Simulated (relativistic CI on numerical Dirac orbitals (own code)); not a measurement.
# Rf³³⁺: sensitivity of the levels to the model

Base calculation: Dirac-Coulomb-Breit CI, KLI orbitals optimised for each configuration, QED by a radiative potential, unscaled Slater integrals.

CI space (outside the closed core [Kr] 4d10 4f14): 5s²5p⁶5d³, 5s²5p⁶5d²5f, 5s²5p⁵5d⁴, 5s²5p⁶5d²5g, 5s²5p⁶5d²6s, 5s5p⁶5d⁴, 5s²5p⁶5d5f6s, 5s²5p⁶5d²6p, 5s5p⁶5d³5f, 5s²5p⁶5d6s6p, 5s²5p⁶5d5f², 5s²5p⁶5f³, 5s²5p⁶5f²5g, 5s²5p⁶5f²6s, 5s²5p⁶5f²6p, 5s²5p⁶5d5g², 5s²5p⁶5f5g², 5s²5p⁶5g³, 5s²5p⁶5g²6s, 5s²5p⁶5g²6p, 5s²5p⁶5d6s², 5s²5p⁶5f6s², 5s²5p⁶5g6s², 5s²5p⁶6s²6p, 5p⁶5d⁵, 5p⁵5d⁶, 5s²5p⁶5d5f6p, 5s²5p⁶5f5g6p, 5s²5p⁶5f6s6p, 5s²5p⁶5f6p². Double excitations out of closed p, d and f shells are left out; levels of such configurations are missing from the list, as are those of other unlisted configurations, and high levels can miss mixing partners. These lack a partner that the ground configuration has and come out too high: 5s5p⁶5d³5f.

Variants: (1) valence Slater integrals scaled by 0.9; (2) Breit term removed; (3) QED terms removed. Shifts of the energy above 5s²5p⁶5d³ ⁴F3/2, in cm⁻¹, for the lowest level and the first level of each name with at least 55 % of one term (blank where a level changes its place among those of its configuration and J or its character, or is not in the variant):

| Level | Base | Δ(1) | Δ(2) | Δ(3) |
| --- | --- | --- | --- | --- |
| 5s²5p⁶5d³ ⁴F3/2 | 0 | 0 | 0 | 0 |
| 5s²5p⁶5d³ ⁴F5/2 | 181825 | +1849 | +3243 | -400 |
| 5s²5p⁶5d³ ⁴P1/2 | 206901 | -533 | +3205 | -396 |
| 5s²5p⁶5d³ ⁴F7/2 | 384693 | +1553 | +6488 | -795 |
| 5s²5p⁶5d³ ²P1/2 | 411722 | -711 | +6393 | -796 |
| 5s²5p⁶5d³ ²H11/2 | 422091 | -2091 | +6899 | -800 |
| 5s²5p⁶5d³ ²F7/2 | 438885 | -3596 | +6597 | -793 |
| 5s²5p⁶5d³ ²D3/2 | 482319 | -7149 | +6351 | -802 |

At this charge energies of transitions that change n are usually good to better than 1 %, and those within a shell (Δn = 0) to a few per cent. Terms inside the open d or f shell come out 10 to 20 % too wide with unscaled integrals.

Ionisation energy from the two ground configurations alone: base 1072.95 eV; Breit term removed 1073.88 eV. The NIST ASD value (theoretical) is 1073 eV.

LS names give the leading component of a level, which can be under half, so a name can repeat, a term be missing and a line seem to break the LS rules.

Cost: 4 timed runs behind this took 2.3 to 2.6 s of wall time each, on one thread of Arm Neoverse V2. The hosts were shared with other jobs.
